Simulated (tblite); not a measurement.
All values are computed: GFN2-xTB (tblite) harmonic vibrations without scaling, gas phase. Against measured fundamentals such values can be off by several per cent, at times by over 20. Modes of hydrogen on silicon and sulfur can be 10 to 20 % off. One conformer each. Open shells enter through the occupations alone, without spin polarisation, and single modes of such species can be off by tens of per cent. Thermal functions are those of the rigid rotor and harmonic oscillator, without mixing of conformers.

Question: Order these by their ideal-gas entropy at 298.15 K and 1 bar, highest first (J/(mol K)).
A. `O=C1C=C(S(=O)(=O)C(F)(F)F)C(=O)C=C1[SiH3]`
B. `FCO[C@@H]1[N]C=CS1` [radical]
C. `CS[C@H]1C[CH]O1` [radical]
D. `N#CC[C](S)OCF` [radical]
E. `[CH2]OC(=S)CC` [radical]

Answer: A (570.8), D (412.1), B (382.1), E (368.7), C (356.9).

```
                                   SMILES  atoms  mass (u)  symmetry number  modes under 300 cm⁻¹  ZPE (kJ/mol)  S translation (J/(mol K))  S rotation  S vibration  S spin      S     Cp
O=C1C=C(S(=O)(=O)C(F)(F)F)C(=O)C=C1[SiH3]     21    269.96                1                    15         283.8                      178.7       138.2        253.9     0.0  570.8  262.4
                            N#CC[C](S)OCF     13    134.01                1                     7         217.4                      169.9       122.0        114.4     5.8  412.1  137.8
                       FCO[C@@H]1[N]C=CS1     13    134.01                1                     4         228.1                      169.9       119.8         86.6     5.8  382.1  122.7
                            [CH2]OC(=S)CC     13    103.02                1                     5         261.6                      166.7       115.1         81.2     5.8  368.7  116.5
                          CS[C@H]1C[CH]O1     13    103.02                1                     4         260.9                      166.7       113.0         71.5     5.8  356.9  110.5
```

Entropies and Cp are for 298.15 K and 1 bar.

Run times: 5 timed runs behind this (GFN2-xTB harmonic vibrations; inputs of 13 to 21 atoms) took 0.32 to 1.5 s of wall time each (median 0.33 s), on one thread of various Arm Neoverse and Intel Xeon processors. The hosts were shared with other jobs.
